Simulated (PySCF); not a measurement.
NP, triplet (typed; the unrestricted solution is spin-contaminated), at a GFN2-xTB geometry (a higher spin typed on purpose: for a closed-shell molecule this is an excited state); HF/6-31G, IEF-PCM(water) in PySCF.

This input is right and runs as meant.

PySCF was given this input:
```python
from pyscf import gto, scf, solvent

mol = gto.Mole()
mol.atom = '''
    N    -0.000000   -0.000000   -1.042109
    P     0.000000    0.000000    0.486318
'''
mol.basis = '6-31g'
mol.charge = 0
mol.spin = 2
mol.verbose = 3
mol.build()

mf = scf.UHF(mol)
mf = mf.PCM()
mf.with_solvent.method = 'IEF-PCM'
mf.with_solvent.eps = 78.3553
mf.kernel()
```

It converges to -394.94895 Eh.

Edit:
```diff
 mf.with_solvent.method = 'IEF-PCM'
-mf.with_solvent.eps = 78.3553
+mf.with_solvent.eps = 1.78
 mf.kernel()
```

Q: Predict the outcome of the edited job.

A: The optical dielectric constant of water was typed for the static one. The run ends without an error, but with the wrong result: -394.94789 Eh against -394.94895 Eh for the correct input (0.67 kcal/mol). Signs: <S^2> 2.41 in place of 2.40.

Edit:
```diff
 mf.with_solvent.method = 'IEF-PCM'
-mf.with_solvent.eps = 78.3553
+mf.with_solvent.eps = 'water'
 mf.kernel()
```

Q: Predict the outcome of the edited job.

A: Eps was given the solvent's name. The run stops with an error: `TypeError: unsupported operand type(s) for -: 'str' and 'float'`.
